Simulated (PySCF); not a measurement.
# Spinor energies of Lr⁵⁸⁺ (lawrencium, charge +58)

Start: [Kr] 4d9; 4d3/2 filled at m_j = -3/2, -1/2, +1/2, +3/2; 4d5/2 filled at m_j = -3/2, -1/2, +1/2, +3/2, +5/2. Calculated with PySCF 2.14 in an uncontracted even-tempered set (16 s from 9.9 bohr⁻², ratio 2.8; 14 p from 13 bohr⁻², ratio 2.8; 9 d from 13 bohr⁻², ratio 2.8; 3 f from 54 bohr⁻², ratio 3): generalised Hartree-Fock with the X2C-1e Hamiltonian and a Gaussian nucleus; one run each with spin-orbit coupling (SO) switched off, then screened by Boettger's factors.

```csv
spinor shell,electrons,"ε, spin-free (eV)","ε, screened SO (eV)",weight of nominal j (screened SO),"rms radius, screened SO (bohr)"
1s1/2,2,-157217.2,-157048.6,1.000,0.0127
2s1/2,2,-33488.3,-33433.9,1.000,0.0517
2p1/2,2,-27294.6,-32456.0,1.000,0.0428
2p3/2,4,-27294.6,-25638.7,1.000,0.0538
3s1/2,2,-11117.7,-11099.3,1.000,0.132
3p1/2,2,-9407.5,-10656.4,1.000,0.124
3d3/2,4,-8151.1,-8335.1,1.000,0.125
3d5/2,6,-8151.1,-8018.0,1.000,0.130
4s1/2,2,-4977.7,-4971.3,1.000,0.273
4p1/2,2,-4359.7,-4772.7,1.000,0.269
4p3/2,4,-4359.7,-4218.5,1.000,0.307
4d3/2,4,-3869.7,-3930.0,0.999,0.289
4d5/2,5,-3869.7,-3825.4,1.000,0.298
```

**Question.** Where does 3p3/2 lie, and what is the 3p spin-orbit splitting (screened SO)?

**Answer.** At -8988.3 eV, 1668.1 eV above 3p1/2.

| quantity | spin-free | screened SO |
| --- | --- | --- |
| E (hartree) | -34923.86170 | -35117.54589 |
| M_J | 5/2 | 5/2 |
| ⟨J²⟩ | 8.750 | 8.750 |
| ⟨L²⟩ | 6.000 | 6.409 |
| ⟨S²⟩ | 0.750 | 1.160 |

Each row is a mean over spinors that exchange with the open shell spreads, by up to 21.430 eV (4p3/2).

Breit and QED terms are absent; they matter most for the inner s and p1/2 levels.

Densities and radii are taken from the X2C orbitals without a picture-change correction, which distorts them close to the nucleus.

Without spin-orbit coupling the j labels of p, d and f shells carry no meaning; the spin-free column gives the mean over the occupied spinors of each nl shell.
